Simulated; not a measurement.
All-electron atom: the uranium ion U3+ in [Rn] 5f(up 1.5, down 1.5) 7s(up 0, down 0) (fractional occupations, a model configuration). All-electron calculation, scalar-relativistic Kohn-Sham, PBEsol, spin-polarised, spherical densities, finite nucleus; Fermi nuclear charge, rms radius 5.8571 fm. Program: a radial shooting solver on a logarithmic mesh with Libxc functionals.

Unscreened Slater integrals over Kohn-Sham orbitals (hartree). They are taken over the spin-up orbitals. Empty in this configuration: 7s.

integral      value
F0(5f,5f)   0.64667
F2(5f,5f)   0.31865
F4(5f,5f)   0.20622
F6(5f,5f)   0.15062
F0(5f,6p)   0.55235
F2(5f,6p)   0.25784
G2(5f,6p)   0.18676
G4(5f,6p)   0.13571
F0(5f,6s)   0.62403
G3(5f,6s)   0.21043
F0(5f,5d)   0.77441
F2(5f,5d)   0.35446
F4(5f,5d)   0.22431
G1(5f,5d)   0.41019
G3(5f,5d)   0.25214
G5(5f,5d)   0.17940
F0(5f,7s)   0.33897
G3(5f,7s)  0.028856
F0(6p,6p)   0.50498
F2(6p,6p)   0.27752
F0(6p,6s)   0.54881
G1(6p,6s)   0.34449
F0(6p,5d)   0.61436
F2(6p,5d)   0.20632
G1(6p,5d)  0.061912
G3(6p,5d)  0.058907
F0(6p,7s)   0.32788
G1(6p,7s)  0.037775
F0(6s,6s)   0.61308
F0(6s,5d)   0.72101
G2(6s,5d)   0.12639
F0(6s,7s)   0.33735
G0(6s,7s)  0.017367
F0(5d,5d)    1.0174
F2(5d,5d)   0.53928
F4(5d,5d)   0.36712
F0(5d,7s)   0.35474
G2(5d,7s)  0.015970
F0(7s,7s)   0.27428

Derived for the open shells (J is the average intra-shell exchange parameter used in DFT+U). 5f: F4/F2 = 0.647, F6/F2 = 0.473, J = (286 F2 + 195 F4 + 250 F6)/6435 = 0.02626 hartree.

Timing: the run behind this took 0.5 s (wall time) on one thread (processor not recorded).
